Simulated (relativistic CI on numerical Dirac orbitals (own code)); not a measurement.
One change at a time: Hs30+

Base calculation: Dirac-Coulomb-Breit CI, KLI orbitals optimised for each configuration, model QED, unscaled Slater integrals.

Configuration list (outside the closed core [Kr] 4d10 4f14): 5s2.5p6.5d10, 5s2.5p6.5d9.5f, 5s2.5p6.5d9.6s, 5s2.5p6.5d9.5g, 5s2.5p5.5d10.5f, 5s2.5p6.5d9.6p, 5s2.5p5.5d10.5g, 5s.5p6.5d10.5f, 5s2.5p6.5d9.6d, 5s2.5p5.5d10.6s. Double excitations out of closed p, d and f shells are left out; levels of such configurations are missing from the list, as are those of other unlisted configurations, and high levels can miss mixing partners.

Variants: (1) only the first 3 configurations. Shifts of the energy above 5s2.5p6.5d10 1S_0, in cm⁻¹, for the lowest level and the first level of each name with at least 55 % of one term (blank where a level changes its place among those of its configuration and J or its character, or is not in the variant):

```csv
Level,Base,Δ(1)
5s2.5p6.5d10 1S_0,0,0
5s2.5p6.5d9.5f 3P°_0,1437421,-24
5s2.5p6.5d9.5f 3P°_1,1456754,+29
5s2.5p6.5d9.5f 3H°_5,1481683,+1718
5s2.5p6.5d9.5f 3F°_3,1502286,+690
5s2.5p6.5d9.5f 3H°_6,1524019,+2241
5s2.5p6.5d9.5f 3F°_4,1555278,+763
5s2.5p6.5d9.5f 3G°_5,1566868,+529
5s2.5p6.5d9.5f 3D°_1,1615769,+263
5s2.5p6.5d9.6s 3D_3,1642000,+237
5s2.5p6.5d9.6s 1D_2,1653211,+569
5s2.5p6.5d9.5f 3H°_4,1708442,+1320
5s2.5p6.5d9.5f 3G°_3,1753747,+283
5s2.5p6.5d9.6s 3D_1,1876395,+317
```

At this charge energies of transitions that change n are usually good to better than 1 %, and those within a shell (Δn = 0) to a few per cent.

Ionisation energy from the two ground configurations alone: base 983.572 eV. The NIST ASD value (theoretical) is 984 eV.

LS names give the leading component of a level, which can be under half, so a name can repeat, a term be missing and a line seem to break the LS rules.

Of two timed runs behind this, the shorter took 0.18 s of wall time and the longer 0.67 s, on one thread of Intel Xeon 6975P-C (Granite Rapids). The hosts were shared with other jobs, which can slow a run.
